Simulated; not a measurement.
All-electron atom: neutral gold in [Xe] 4f14 5d10 6s1 (the NIST ground configuration).

Method: scalar-relativistic Kohn-Sham, PBE, spin-polarised, spherical densities, finite nucleus; open shells are filled with parallel spins first (spin-orbit coupling, left out, can overturn this in heavy ions); Fermi nuclear charge, rms radius 5.4371 fm; computed with a radial shooting solver on a logarithmic mesh with Libxc functionals.

Energy parts (hartree):
| part | energy |
|---|---|
| total | -19007.6256 |
| kinetic | 21254.9402 |
| electron-nucleus | -47286.3983 |
| Hartree | 7386.0684 |
| exchange-correlation | -362.2359 |

Orbitals (lengths in bohr, moments of r in powers of bohr; r(max) is where P^2 peaks):
orbital  occ.  eigenvalue (hartree)   <1/r>       <r^4>      <r^2>   r(max)
1s up       1             -2967.191   95.70   4.249e-07  0.0003934  0.01042
1s down     1             -2967.191   95.70   4.249e-07  0.0003934  0.01042
2s up       1             -523.5642   22.44  0.00006227   0.005996  0.06018
2s down     1             -523.5641   22.44  0.00006227   0.005996  0.06018
2p up       3             -452.7762   19.97  0.00005052   0.005047  0.04981
2p down     3             -452.7761   19.97  0.00005052   0.005047  0.04981
3s up       1             -123.5756   8.321    0.002251    0.03867   0.1697
3s down     1             -123.5753   8.321    0.002251    0.03867   0.1697
3p up       3             -103.0314   7.592    0.002474    0.03974   0.1690
3p down     3             -103.0312   7.592    0.002474    0.03974   0.1690
3d up       5             -81.04449   7.145    0.001902    0.03292   0.1376
3d down     5             -81.04435   7.145    0.001902    0.03292   0.1376
4s up       1             -26.81927   3.566     0.05048     0.1870   0.3827
4s down     1             -26.81895   3.566     0.05048     0.1870   0.3827
4p up       3             -20.07987   3.221     0.06750     0.2136   0.4028
4p down     3             -20.07946   3.221     0.06749     0.2136   0.4028
4d up       5             -11.97616   2.886     0.09351     0.2427   0.4103
4d down     5             -11.97566   2.886     0.09350     0.2427   0.4103
5s up       1              -3.97850   1.460       1.358     0.9652   0.8480
5s down     1              -3.97843   1.460       1.355     0.9647   0.8482
4f up       7              -2.98063   2.462      0.1875     0.3015   0.3756
4f down     7              -2.98010   2.462      0.1874     0.3015   0.3756
5p up       3              -2.19639   1.236       2.604      1.306   0.9529
5p down     3              -2.19558   1.237       2.582      1.302   0.9529
5d up       5              -0.25692  0.8210       22.25      3.231    1.218
5d down     5              -0.24636  0.8306       20.81      3.136    1.213
6s up       1              -0.22329  0.4452       150.8      9.417    2.324
6s down     0              -0.19706  0.4441       157.3      9.560    2.313

The highest occupied level is 6s up at -6.076 eV. For comparison, the ionisation energy in NIST's Atomic Spectra Database is 9.226 eV (measured). In exact Kohn-Sham theory the highest level is minus the ionisation energy, but local and semilocal functionals leave it too shallow, through self-interaction and a potential that decays too fast; potentials with the right tail come closer. The spin density at the nucleus is 128.4 e/bohr^3 (1s 0.4, 2s 0.2, 3s 0.0, 4s -0.1, 5s 0.3, 6s 127.6). Spin moment in Bohr magnetons: 1.

The run behind this took 0.35 s of wall time on one thread (processor not recorded).
